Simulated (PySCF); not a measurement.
Relativistic effects on the NMR shieldings of SMILES C[CH2][Bi]([CH3])[CH3], C$_{4}$H$_{11}$Bi

Geometry (Å), atoms numbered from 1 in this order:
```xyz
16

Bi   -0.004    0.825    1.123
C     1.977    0.419    0.081
H     2.654    1.273    0.226
H     1.793    0.273   -0.993
H     2.440   -0.484    0.502
C    -0.627    2.360   -0.434
H    -1.676    2.646   -0.273
H    -0.511    1.926   -1.437
H     0.010    3.251   -0.341
C    -1.037   -0.891    0.019
C    -0.620   -2.259    0.527
H    -0.788   -0.756   -1.046
H    -2.120   -0.729    0.129
H    -1.152   -3.069   -0.001
H     0.458   -2.437    0.384
H    -0.832   -2.383    1.602
```

Method: GIAO shieldings at PBE0/pcSseg-1 (x2c-TZVPall-2c with s functions decontracted on Bi), no solvent, Gaussian nuclear model, structure from PBE0-D3(BJ)/def2-SVP; PySCF 2.14 with density-fitted X2C routines.

Equivalent atoms are averaged.

Isotropic shieldings, scalar-relativistic X2C:
| atoms | σ (ppm) |
| --- | --- |
| Bi1 | 5205 |
| C2/C6 | 177.1 |
| C10 | 158.0 |
| C11 | 169.9 |
| H3/H4/H5/H7/H8/H9 | 30.68 |
| H12/H13 | 30.04 |
| H14/H15/H16 | 29.95 |

Task: What does spin–orbit coupling add to each value?

Result: 
| atoms | place against the nearest atom past Zn | spin change | σ, full (ppm) |
| --- | --- | --- | --- |
| Bi1 | itself | +5127 | 10333 |
| C2/C6 | bonded | +6.9 | 184.0 |
| C10 | bonded | +6.6 | 164.7 |
| C11 | 2 bonds away | -0.5 | 169.5 |
| H3/H4/H5/H7/H8/H9 | 2 bonds away | -0.62 | 30.07 |
| H12/H13 | 2 bonds away | -0.75 | 29.28 |
| H14/H15/H16 | 3 bonds away | -0.34 | 29.61 |

Spin change: spin–orbit X2C less spin-free X2C; at a heavy nucleus it also holds the spin-dependent field terms, which shield all compounds of the element alike (a few ppm at F already). Among H and C the largest spin change is at C2/C6 (bonded): shielded by 6.9 ppm, so its chemical shift falls against a spin-free estimate.

Task: How much does spin–orbit coupling lower the total energy, and what happens to the HOMO–LUMO gap?

Result: With screened-nuclear spin–orbit coupling the energy falls by 729.8 eV, nearly all of it in the cores of the heavy atoms; the gap goes from 6.76 to 6.35 eV.

Of two timed runs behind this (inputs of 16 atoms), the shorter took 2.1 min of wall time and the longer 7.2 min, on one thread of Arm Neoverse V1. The hosts were shared with other jobs.
